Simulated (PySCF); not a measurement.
## NMR parameters of Cu(NH3)(CN)

Cu(NH3)(CN), CH3CuN2, point group C3v.

Cartesian coordinates in Å; atom numbers follow the order of the lines, from 1:
```xyz
7

Cu    0.002    0.004   -0.588
N    -0.001   -0.014    1.368
H    -0.188    0.911    1.759
H     0.894   -0.321    1.752
H    -0.714   -0.642    1.744
C     0.004    0.024   -2.435
N     0.003    0.039   -3.600
```

GIAO calculations in PySCF on the PBE0-D3(BJ)/def2-SVP structure: isolated species, non-relativistic, equivalent atoms averaged; basis pcSseg-1 (pcSseg-2 on Cu).

Question: Give the isotropic shieldings (ppm) with B3LYP, PBE, PBE0.

Answer: 
```
             atoms                          environment  B3LYP    PBE   PBE0
               Cu1                    Cu bonded to C, N   1034    927   1097
                N7                 nitrogen bonded to C  -97.3  -88.5  -94.2
                N2           nitrogen bonded to Cu, 3 H  257.5  255.0  261.9
                C6               carbon bonded to Cu, N   47.7   55.1   49.7
          H3/H4/H5  hydrogen on a nitrogen bonded to Cu  29.85  29.66  29.76
HOMO–LUMO gap (eV)                                    –   5.87   4.12   6.44
```

Question: And the chemical shifts, against references computed in the same way?

Answer: 
```tsv
atoms	nucleus, reference	B3LYP	PBE	PBE0
N7	15N, NH3	360.8	353.5	359.9
N2	15N, NH3	6.0	10.1	3.8
C6	13C, TMS	131.6	124.9	134.7
H3/H4/H5	1H, TMS	1.53	1.53	1.50
```

Question: Which part of the shielding of Cu1 depends on the functional?

Answer: Diamagnetic: B3LYP 2406, PBE 2406, PBE0 2406 ppm; paramagnetic: B3LYP -1373, PBE -1479, PBE0 -1310 ppm. The diamagnetic part, set mainly by inner electrons, hardly moves; the paramagnetic part goes with low-lying magnetically allowed excitations and carries the spread.

Question: What couplings does PBE/pcJ-1 (pcSseg-1 on Cu) give?

Answer: 1J(N2,H3) = -63.5, 1J(C6,N7) = -6.0, 2J(H3,H4) = -9.6, 2J(N2,C6) = -9.2 Hz (averaged over equivalent pairs; isotopes 15N, 1H, 13C).

Experimental scales use liquid or dissolved standards, which lie at an offset from isolated NH3 (liquid NH3: subtract about 20 ppm). Unscaled 15N shifts of sp2 nitrogen come out 20 to 40 ppm too high even then.

Wall-clock times with 7 atoms in the input: B3LYP/pcSseg-1 Cu:pcSseg-2 NMR shielding, 9.4 s; PBE0/pcSseg-1 Cu:pcSseg-2 NMR shielding, 12 s; PBE/pcSseg-1 Cu:pcSseg-2 NMR shielding, 16 s; PBE/pcJ-1 Cu:pcSseg-1 indirect spin-spin coupling, 18 s. They ran on one thread (processor not recorded). The times give a sense of scale, and aren't a controlled comparison.
